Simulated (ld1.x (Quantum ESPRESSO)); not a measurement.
iron (Fe): TM pseudisation with PBE, scalar-relativistic reference atom.

ld1.x (Quantum ESPRESSO) 7.5 was run on this input:

```
&input
   title='Fe', zed=26., rel=1, dft='PBE', iswitch=3,
   config='[Ar] 3d6 4s2 4p0 4f-2',
   nld=4, rlderiv=2.60, eminld=-3.0, emaxld=5.0, deld=0.02
 /
 &inputp
   pseudotype=2, tm=.true., lloc=1,
   nlcc=.true.,
   file_pseudopw='Fe.UPF', file_wfcaegen='ae.wfc', file_wfcncgen='nc.wfc', file_beta='beta', file_chi='chi'
 /
4
4S  1  0   2.00   0.00  1.80  1.80  0.0
3D  3  2   6.00   0.00  1.80  1.80  0.0
4F  4  3  -2.00   0.10  2.15  2.15  0.0
4P  2  1   0.00   0.00  2.40  2.40  0.0
 &test
   configts(1)='3d6 4s2 4p0'
 /
```

Command:

```bash
ld1.x < Fe.in > Fe.out
```

The program printed (shortened: banner, matrices, multipoles, cross overlaps and the repeated all-electron block are left out):

```
[... start of the log left out ...]
     s(2P/2P) =  1.000000  <r> =   0.2355  <r2> =    0.0682  r(max) =   0.1790
     s(3S/3S) =  1.000000  <r> =   0.8106  <r2> =    0.7587  r(max) =   0.6990
     s(3P/3P) =  1.000000  <r> =   0.8577  <r2> =    0.8683  r(max) =   0.7167
     s(3D/3D) =  1.000000  <r> =   1.1409  <r2> =    1.7649  r(max) =   0.7078
     s(4S/4S) =  1.000000  <r> =   2.9886  <r2> =   10.4166  r(max) =   2.4095
     s(4P/4P) =  1.000000  <r> =   4.4716  <r2> =   24.1571  r(max) =   3.3348

     ------------------------ End of All-electron run ------------------------

     --------------------- Generating NC pseudopotential ---------------------

      Generating local pot.: lloc=1, matching radius rcloc =   2.4000

      Computing core charge for nlcc:

       r > 0.88 : true rho core
       r < 0.88 : rho core = a sin(br)/r    a=  15.91  b=   2.73

      Integrated core pseudo-charge :   8.47

      Wfc   4S  rcut= 1.807  Using Troullier-Martins method

      Wfc   3D  rcut= 1.807  Using Troullier-Martins method

      Wfc   4F  rcut= 2.153  Using Troullier-Martins method

     ------------------- End of pseudopotential generation -------------------

     Computing logarithmic derivative in   2.61345

 %%%%%%%%%%%%%%%%%%%%%%%%%%%%%%%%%%%%%%%%%%%%%%%%%%%%%%%%%%%%%%%%%%%%%%%%%%%%%%
     Error in routine run_pseudo (1):
     Errors in PS-KS equation
 %%%%%%%%%%%%%%%%%%%%%%%%%%%%%%%%%%%%%%%%%%%%%%%%%%%%%%%%%%%%%%%%%%%%%%%%%%%%%%

     stopping ...
```

The run stopped because the pseudo-atom solver did not find the valence states with the expected number of nodes, which is the usual sign of a ghost state.

The run took about 0.34 s on one core of a shared server CPU.
